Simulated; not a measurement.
Consider the ligand exchange at a Ge–I bond: `[CH3][GeH]([Cl])[I]` + NH₃ → `[CH3][GeH]([NH2])[Cl]` + HI.

Isolated molecules relaxed with PBE0-D4/def2-TZVP; ΔE leaves out vibrations. CCSD(T)/CBS is the MP2 limit (def2-TZVPP, def2-QZVPP) plus CCSD(T) − MP2 in def2-TZVPP, frozen cores. This one scheme is used for every species. Functionals use def2-TZVPP. HSE06 is defined as in plane-wave codes. Elements past krypton have def2 core potentials. For Ge, I outer-core shells are correlated without core-valence functions, which leaves a few kJ/mol of doubt a bond. Scalar relativity is left out up to krypton. Each species was taken in one conformer, which may not be the lowest.

`[CH3][GeH]([Cl])[I]`:

Cartesian coordinates in Å:
```
C 0.320 -1.043 -0.213
Ge -0.422 0.698 0.187
Cl 0.242 1.278 2.152
I 0.432 2.385 -1.464
H 1.408 -0.987 -0.181
H -0.030 -1.762 0.530
H 0.002 -1.356 -1.208
H -1.953 0.787 0.197
```

NH₃:

Cartesian coordinates in Å:
```
N 0.045 0.117 0.252
H -0.939 0.101 0.016
H 0.520 0.621 -0.487
H 0.374 -0.840 0.219
```

`[CH3][GeH]([NH2])[Cl]`:

```xyz
10

C    -0.132   -1.302    0.709
Ge   -0.433    0.494    0.058
N     1.123    1.175   -0.601
Cl   -1.970    0.338   -1.488
H     0.230   -1.931   -0.104
H     0.609   -1.286    1.509
H    -1.065   -1.722    1.086
H    -0.990    1.495    1.077
H     1.063    2.128   -0.933
H     1.564    0.611   -1.314
```

HI:

Z-matrix (Å, degrees):
```
I
H 1 1.610
```

CCSD(T)/CBS gives +71.6 kJ/mol.

(1) Another level gave +62.3 kJ/mol. Which?
A. HSE06-D4/def2-TZVPP
B. BLYP/def2-TZVPP
C. CCSD(T)/def2-TZVPP
D. r2SCAN/def2-TZVPP

Largest T1 diagnostic among the species: 0.010.

Answers

(1) C. CCSD(T)/def2-TZVPP 62.3, r2SCAN 70.6, HSE06-D4 75.2, BLYP 66.5 kJ/mol.

At CCSD(T), def2-SVP lies −14.9 kJ/mol from the extrapolated value and def2-TZVPP −9.3 kJ/mol. The D4 term adds +3.7 kJ/mol with B3LYP and +2.0 kJ/mol with PBE0; it sums over pairs of atoms, weighted by their polarisabilities, and B3LYP, whose exchange is more repulsive, gets the larger term. Leaving LDA and LC-ωPBE aside and taking each functional with its dispersion term where it has one, the values, not all of them listed here, spread over 11.9 kJ/mol, from CAM-B3LYP-D4 to HSE06-D4. LDA lies −7.5 kJ/mol from PBE without D4.

B3LYP here is the variant with VWN-RPA as its local correlation; programs differ in this.

CCSD(T)/CBS has its own doubt, a few kJ/mol and more with outer-core shells, so smaller differences from it don't rank the levels.

Wall times of runs on species here (2 to 10 atoms): PBE0-D4/def2-TZVPP single point (4 runs), 0.35 to 3.6 s each on 2 to 4 threads; LC-wPBE/def2-TZVPP single point (3 runs), 0.75 to 2.8 s each on 2 to 4 threads; CCSD(T)/def2-SVP single point (4 runs), 0.35 to 6.5 s each on 2 to 4 threads; CCSD(T)/def2-QZVPP single point (2 runs), 2.6 to 10 s each on 2 threads; MP2/def2-QZVPP single point (2 runs), 16 to 26 s each on 4 threads; PBE0-D4/def2-TZVP vibrational analysis (4 runs), 3.6 s to 2.4 min each on 2 to 4 threads. They ran on various AMD EPYC, Arm Neoverse and Intel Xeon processors (where recorded). Some hosts were shared, and the program was a development build.
